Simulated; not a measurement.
All-electron atom: Md XLV in [Kr] 4d10 4f9 5d2 (not the ground configuration).

All-electron calculation, Dirac Kohn-Sham, PBE, spin-unpolarised, spherical densities, finite nucleus; open shells are shared between the two j in proportion to 2j + 1; Fermi nuclear charge, rms radius 5.89 fm (estimated from 0.836 A^(1/3) + 0.57 fm). Program: a radial shooting solver on a logarithmic mesh with Libxc functionals.

Energy parts (eV):
| part | energy |
|---|---|
| total | -942415.06 |
| kinetic | 1229424.11 |
| electron-nucleus | -2393679.40 |
| Hartree | 235316.40 |
| exchange-correlation | -13476.17 |

Orbitals (lengths in bohr, moments of r in powers of bohr; r(90%) holds 90 % of the orbital's charge):
orbital,occ.,eigenvalue (eV),<r>,r(90%),<r^2>,small-component weight
1s1/2,2,-147604.4,0.01181,0.0221,0.0001990,1.59e-01
2s1/2,2,-30061.76,0.04864,0.0776,0.002880,3.82e-02
2p1/2,2,-29192.36,0.03876,0.0665,0.001933,3.85e-02
2p3/2,4,-23029.49,0.05029,0.0819,0.003086,3.12e-02
3s1/2,2,-9121.352,0.1270,0.188,0.01862,1.34e-02
3p1/2,2,-8715.364,0.1184,0.180,0.01651,1.34e-02
3p3/2,4,-7250.234,0.1387,0.208,0.02240,1.12e-02
3d3/2,4,-6615.286,0.1189,0.185,0.01658,1.11e-02
3d5/2,6,-6335.255,0.1247,0.192,0.01811,1.06e-02
4s1/2,2,-3638.198,0.2676,0.382,0.08091,5.32e-03
4p1/2,2,-3448.731,0.2634,0.381,0.07905,5.24e-03
4p3/2,4,-3018.758,0.2980,0.428,0.1007,4.46e-03
4d3/2,4,-2722.440,0.2881,0.423,0.09531,4.27e-03
4d5/2,6,-2643.190,0.2975,0.435,0.1014,4.09e-03
4f5/2,3.85714,-2265.997,0.2728,0.411,0.08505,3.77e-03
4f7/2,5.14286,-2242.279,0.2770,0.416,0.08752,3.70e-03
5d3/2,0.8,-1507.376,0.5469,0.772,0.3375,2.01e-03
5d5/2,1.2,-1477.309,0.5591,0.788,0.3525,1.95e-03

The highest occupied level is 5d5/2 at -1477.3 eV. Summed over all electrons, <r^2> = 3.541 bohr^2, which gives a Langevin (diamagnetic) susceptibility term of -2.8 x 10^-6 cm^3/mol.

Time and hardware: the calculation behind this needed 0.13 s of wall time on one thread (processor not recorded).
